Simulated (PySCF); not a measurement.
CH₈N₂OSi, SMILES CN[Si@@H](N)O. Atoms are numbered in the order given.

```xyz
13

C      2.0384    -0.5858     1.1129
N      1.1735     0.1956     0.2531
Si    -0.5211    -0.0101     0.0481
N     -1.1506     1.5171    -0.4095
O     -1.0681    -1.0080    -1.1805
H      1.4303    -1.1153     1.8640
H      2.7516     0.0499     1.6676
H      2.6257    -1.3505     0.5691
H      1.6631     0.7555    -0.4377
H     -0.9672    -0.6374     1.3329
H     -2.0196     1.5951    -0.9237
H     -0.8916     2.3725     0.0654
H     -1.1427    -1.9387    -0.9500
```
Charge 0, spin multiplicity 1.

Geometry optimised at ωB97X-D3(BJ)/def2-SVP. The structure was generated by enumeration; whether it is a known compound was not checked. Other conformers were not sampled.

Calculation: ωB97X/def2-TZVP run with PySCF.

Atomic charges (e):

| atom | meta-Löwdin | Löwdin | IAO | Mulliken |
|---|---|---|---|---|
| C1 | -0.21 | -0.36 | -0.28 | -0.22 |
| N2 | -0.60 | -0.11 | -0.71 | -0.45 |
| Si3 | 1.16 | -0.06 | 1.35 | 0.62 |
| N4 | -0.75 | -0.25 | -0.88 | -0.65 |
| O5 | -0.78 | -0.14 | -0.82 | -0.55 |
| H6 | 0.11 | 0.11 | 0.14 | 0.11 |
| H7 | 0.10 | 0.11 | 0.13 | 0.11 |
| H8 | 0.10 | 0.10 | 0.12 | 0.11 |
| H9 | 0.23 | 0.17 | 0.26 | 0.22 |
| H10 | -0.18 | -0.06 | -0.22 | -0.09 |
| H11 | 0.24 | 0.16 | 0.27 | 0.24 |
| H12 | 0.24 | 0.16 | 0.27 | 0.24 |
| H13 | 0.35 | 0.17 | 0.36 | 0.32 |

Computed Mayer and Wiberg (Löwdin basis) orders of the bonds:
```csv
bond,Mayer,Wiberg
C1–N2,0.95,1.42
N2–Si3,1.15,1.42
Si3–N4,1.14,1.52
Si3–O5,1.15,1.62
C1–H6,0.98,0.92
C1–H7,0.98,0.93
C1–H8,0.98,0.93
N2–H9,0.92,0.89
Si3–H10,0.95,0.89
N4–H11,0.92,0.96
N4–H12,0.92,0.96
O5–H13,0.89,1.03
```
